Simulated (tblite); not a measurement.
Compound: C₅H₇OS₂ (doublet state).
Geometry (GFN2-xTB, Å), atoms numbered from 1 in this order:
```
atom  x, y, z in Å
C1    -2.836   -0.266   -0.271
S2    -1.372   -0.479    0.559
O3    -1.121   -1.914    0.706
C4    -0.086    0.048   -0.893
C5     1.214   -0.633   -0.538
C6     2.035    0.370    0.204
C7     1.601    1.621    0.127
S8     0.137    1.816   -0.819
H9    -3.229    0.731   -0.312
H10   -3.495   -1.101   -0.393
H11   -0.559   -0.265   -1.817
H12    1.003   -1.524    0.065
H13    1.745   -0.970   -1.436
H14    2.920    0.073    0.737
H15    2.039    2.503    0.552
```

Level: GFN2-xTB in tblite, geometry and Hessian alike; calculated harmonic values, unscaled, isolated species. Errors from tens to a few hundred cm⁻¹ against measured bands are possible. One conformer, not necessarily the lowest. Open shells enter through the occupations alone, without spin polarisation, and single modes of such species can be off by tens of per cent.

Harmonic wavenumbers (cm⁻¹): 31.2, 78.7, 124.9, 222.4, 231.2, 260.4, 345.1, 364.6, 385.3, 439.2, 534.1, 561.1, 664.6, 725.9, 763.2, 795.4, 819.3, 834.6, 863.4, 931.2, 974.0, 1005.4, 1053.6, 1089.2, 1119.5, 1128.6, 1153.3, 1231.2, 1286.3, 1316.9, 1439.6, 1633.7, 2910.1, 2939.0, 3033.7, 3121.9, 3126.1, 3156.6, 3187.7.

A = 2680, B = 1172, C = 922.4 MHz; mass 146.994 u (most abundant isotopes); point group C1, symmetry number 1; spin multiplicity 2.

Question: What is the zero-point energy?

Answer: Half the sum of the wavenumbers: 22941 cm⁻¹ = 274.44 kJ/mol.

Question: Entropy at 500 K, 1 bar (ideal gas, RRHO, classical rotation)?

Answer: Translation 181.84, rotation 128.19, vibration 183.32, spin (R ln 2) 5.76: S = 499.1 J/(mol K).

Question: And Cp and H(500 K) − H(0)?

Answer: Cp = 210.71 J/(mol K), of which vibrations give 177.45 (their classical limit is 39 R = 324.3); H(500 K) − H(0) = 63.58 kJ/mol without the zero-point energy, 46.96 from vibrations.

Question: Which modes carry the vibrational entropy at 500 K?

Answer: 31.2 cm⁻¹: 28.36; 78.7 cm⁻¹: 20.68; 124.9 cm⁻¹: 16.87; 222.4 cm⁻¹: 12.17; 231.2 cm⁻¹: 11.85; 260.4 cm⁻¹: 10.91 J/(mol K); the other 33 give 82.49 together.

Question: How do the functions run with temperature in this model?

Answer: 
| T (K) | S (J/(mol K)) | Cp (J/(mol K)) | H − H(0) (kJ/mol) | G − H(0) (kJ/mol) | ln q(vib) |
| --- | --- | --- | --- | --- | --- |
| 50 | 253.1 | 51.1 | 2.08 | -10.57 | 0.66 |
| 100 | 294.3 | 70.3 | 5.11 | -24.32 | 1.71 |
| 298.15 | 406.3 | 148.6 | 26.82 | -94.33 | 6.14 |
| 373.15 | 442.6 | 175.2 | 38.99 | -126.18 | 7.86 |
| 750 | 593.8 | 255.3 | 122.36 | -323.01 | 16.20 |
| 1000 | 671.3 | 282.8 | 189.87 | -481.46 | 21.15 |

q(vib) and H(0) count from the zero-point level.

Hindered rotation and anharmonicity are outside this model. Other conformers, if any are populated, would add a mixing term that is left out. The structure is chiral; the term R ln 2 for an equal mix with its mirror image is left out.

Hardware: an Arm Neoverse V2 with one thread, on a shared host. Cost: 0.48 s wall. The figure is for the frequency step alone.
